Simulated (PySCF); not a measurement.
C3H5GeNO, SMILES C1=[N][Ge@H]([O]1)[CH]=C. Atoms are numbered in the order given.

```xyz
11

C     -2.4025    -0.5444    -0.2210
C     -1.7131     0.5867    -0.0402
Ge     0.1751     0.5073     0.2945
N      1.3945     0.1584    -1.1001
C      1.4474    -1.0290    -0.6148
O      0.6905    -1.3054     0.4667
H     -1.9105    -1.5226    -0.1906
H     -3.4834    -0.5376    -0.3987
H     -2.2224     1.5569    -0.0612
H      0.6727     1.3796     1.4564
H      2.0635    -1.8555    -1.0062
```

Geometry optimised at PBE0-D3(BJ)/def2-SVP. The structure was generated by enumeration; whether it is a known compound was not checked. The values are those of a single conformer.

Computed with PBE/def2-TZVP run with PySCF.

Problem. Estimate the frontier levels, gap, dipole moment and polarisability. (The exact figures need the calculation; the answer reports its results.)

Solution. 
| Property | Value |
|---|---|
| highest occupied level | -6.01 eV |
| lowest empty level | -2.28 eV |
| orbital gap | 3.72 eV |
| dipole moment | 2.60 D |
| quadrupole, principal values (traceless, Buckingham form, about the centre of nuclear charge) | -10.87, 3.81, 7.06 D·Å |
| mean static polarisability | 71.1 bohr³ (10.54 Å³) |
| polarisability, principal values | 53.1, 74.4, 85.9 bohr³ |
